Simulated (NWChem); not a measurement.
|  | SMILES | formula | geometry optimised at |
|---|---|---|---|
| A | [SiH3]O[TeH] | SiH4TeO | PBE0/def2-SVP |
| B | [TeH]I | HTeI | PBE-D3(BJ)/def2-SVP |
| C | [NH2][Cd][Br] | CdNH2Br | PBE0/def2-SVP |
| D | [SiH3][BiH][SiH3] | Si2BiH7 | PBE-D3(BJ)/def2-SVP |

Problem. Rank by vertical ionisation energy (ΔSCF), lowest first, as NWChem gives it at PBE/def2-SVPD; def2 core potentials past Kr. Flexible species stand in one conformer each, which need not be the lowest.

Solution. B (8.34 eV), A (8.59 eV), D (8.91 eV), C (9.18 eV)
